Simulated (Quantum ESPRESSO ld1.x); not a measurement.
Values are calculated unless marked as measured or tabulated.
All-electron atom: Fm60+ in [Kr] 4d4 (the NIST ground configuration).

Code: ld1.x of Quantum ESPRESSO 7.5. Model: scalar-relativistic Kohn-Sham, LDA (Slater exchange, Perdew-Zunger correlation), spin-polarised, spherical densities, point nucleus; open shells are filled with parallel spins first.

Energy parts (eV):
part                      energy
total                  -865934.7
kinetic                1081113.3
electron-nucleus      -2092173.2
Hartree                 155742.3
exchange-correlation    -10617.2

Orbitals (lengths in bohr, moments of r in powers of bohr; <r^-3> diverges for s and p1/2; r(max) is where P^2 peaks):
orbital  occ.  eigenvalue (eV)       <r^4>    r(max)  <r^-3>      <r>
1s up       1          -146350   1.230e-07  0.006894       -  0.01197
1s down     1          -146350   1.230e-07  0.006894       -  0.01197
2s up       1         -31064.6  0.00001608   0.04216       -  0.05021
2s down     1         -31058.0  0.00001608   0.04216       -  0.05020
2p up       3         -25594.2  0.00001617   0.03708   68460  0.04808
2p down     3         -25588.2  0.00001617   0.03707   68480  0.04808
3s up       1         -10495.7   0.0005410    0.1196       -   0.1287
3s down     1         -10491.1   0.0005401    0.1196       -   0.1287
3p up       3         -8993.87   0.0006805    0.1244   17690   0.1344
3p down     3         -8988.87   0.0006788    0.1244   17700   0.1344
3d up       5         -7902.80   0.0005169    0.1018    1811   0.1224
3d down     5         -7896.49   0.0005158    0.1018    1811   0.1223
4s up       1         -4887.34    0.007936    0.2549       -   0.2589
4s down     1         -4871.81    0.007945    0.2548       -   0.2590
4p up       3         -4341.12     0.01035    0.2720    6076   0.2752
4p down     3         -4325.86     0.01038    0.2719    6067   0.2753
4d up       4         -3908.10     0.01063    0.2673   616.6   0.2733
4d down     0         -3892.73     0.01066    0.2672   616.2   0.2735
5s up       0         -2803.30     0.06406    0.4558       -   0.4422
5s down     0         -2795.29     0.06453    0.4565       -   0.4431
5p up       0         -2554.31     0.08214    0.4863    2729   0.4690
5p down     0         -2547.18     0.08280    0.4871    2715   0.4700

The highest occupied level is 4d up at -3908.1 eV. The density falls to 0.001 e/bohr^3 at r = 0.76 bohr. Spin moment in Bohr magnetons: 4. For comparison, the ionisation energy in NIST's Atomic Spectra Database is 3986 eV (theoretical). In exact Kohn-Sham theory the highest level is minus the ionisation energy, but local and semilocal functionals leave it too shallow, through self-interaction and a potential that decays too fast; potentials with the right tail come closer. Summed over all electrons, <r^2> = 1.369 bohr^2, which gives a Langevin (diamagnetic) susceptibility term of -1.08 x 10^-6 cm^3/mol.

Beside tabulated values, note that scalar-relativistic runs lack spin-orbit coupling.

Time and hardware: the calculation behind this needed 0.89 s (wall time) on one thread (processor not recorded).
